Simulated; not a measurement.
Reactions of `[NH2][Ge]([NH2])([NH2])[NH2]`.

Isolated molecules relaxed with PBE0-D4/def2-TZVP; ΔE leaves out vibrations. CBS: MP2 limit from def2 TZ/QZ plus the TZ coupled-cluster correction, frozen cores. This one scheme is used for every species, atoms too. Double bonds are as drawn, so ΔE can hold a change between cis and trans. Functionals use def2-TZVPP. No spin–orbit coupling; open shells (•) take unrestricted orbitals. Spin–orbit coupling would lower the free atoms: clearly for Ge. Bonds to Ge are less sure, by a few kJ/mol each and by 10 to 20 or more in all where they break to atoms, as the def2 sets lack core-valence functions. Scalar relativity is left out up to krypton. One conformer a species, not always the lowest.

```tsv
reaction	HF/CBS(def2) (kJ/mol)	PBE-D4 (kJ/mol)	MP2/CBS(def2) (kJ/mol)	CCSD/CBS(def2) (kJ/mol)
`[NH2][Ge]([NH2])([NH2])[NH2]` + H₂ → `[NH2][GeH]([NH2])[NH2]` + NH₃	-9	1	12	3
`[NH2][Ge]([NH2])([NH2])[NH2]` → `[NH2][Ge][NH2]` + `NN`	250	224	279	259
`[NH2][Ge]([NH2])([NH2])[NH2]` + CH₄ → `[CH3][Ge]([NH2])([NH2])[NH2]` + NH₃	45	30	34	34
`[NH2][Ge]([NH2])([NH2])[NH2]` → Ge• + 8 H• + 4 N•	2824	4456	4435	4312
`[NH2][Ge]([NH2])([NH2])[NH2]` + `[AlH2]/[CH]=C/Cl` → `[NH2][GeH]([NH2])[NH2]` + `N/C(Cl)=[CH]/[AlH2]`	65	37	59	64
`[NH2][Ge]([NH2])([NH2])[NH2]` + H–F → `[NH2][Ge]([NH2])([NH2])[F]` + NH₃	-86	-70	-60	-65
```

Q: Give the CCSD(T)/CBS values in the same order. (Estimate.)

A: Computed: 6, 261, 33, 4388, 62, -64 kJ/mol.

Largest T1 diagnostic: 0.013, for `[NH2][Ge][NH2]`.

Wall times of runs on species here (2 to 14 atoms): PBE-D4/def2-TZVPP single point (12 runs), 0.1 to 8.5 s each on 2 to 4 threads, plus one NVIDIA H100 GPU for 2 of the runs; PBE0-D4/def2-TZVP vibrational analysis (10 runs), 0.15 s to 2.4 min each on 2 to 4 threads, plus one NVIDIA H100 GPU for one of the runs. They ran on various AMD EPYC, Arm Neoverse and Intel Xeon processors (where recorded). Some hosts and some GPUs were shared with other jobs. The program was a development build.
